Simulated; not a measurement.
Values are calculated unless marked as measured or tabulated.
Correlation energies from several functionals, in hartree. Species: Hg [Hg]; Sb [Kr] 4d10 5s2 5p3. Level of theory: non-relativistic Kohn-Sham, exchange-only LDA, spin-polarised, spherical densities, point nucleus (a radial shooting solver on a logarithmic mesh with Libxc functionals). Every spin shell is full or empty, so the densities are truly spherical. Functionals are evaluated on that one density, not self-consistently.

PW92: Hg -8.3188; Sb -4.8305
VWN5: Hg -8.3525; Sb -4.8520
PZ: Hg -8.3257; Sb -4.8274
Wigner: Hg -4.3252; Sb -2.6476
PBE: Hg -4.8986; Sb -2.6985
LYP: Hg -4.3429; Sb -2.5528
P86: Hg -5.5063; Sb -3.0616
PW91: Hg -5.2536; Sb -2.9155
revTPSS: Hg -4.9400; Sb -2.7322
SCAN: Hg -4.9435; Sb -2.6993
r2SCAN: Hg -4.9593; Sb -2.7161

Time and hardware: of two timed runs behind this, the shorter needed 0.31 s of wall time and the longer 0.42 s, on one thread (processor not recorded).
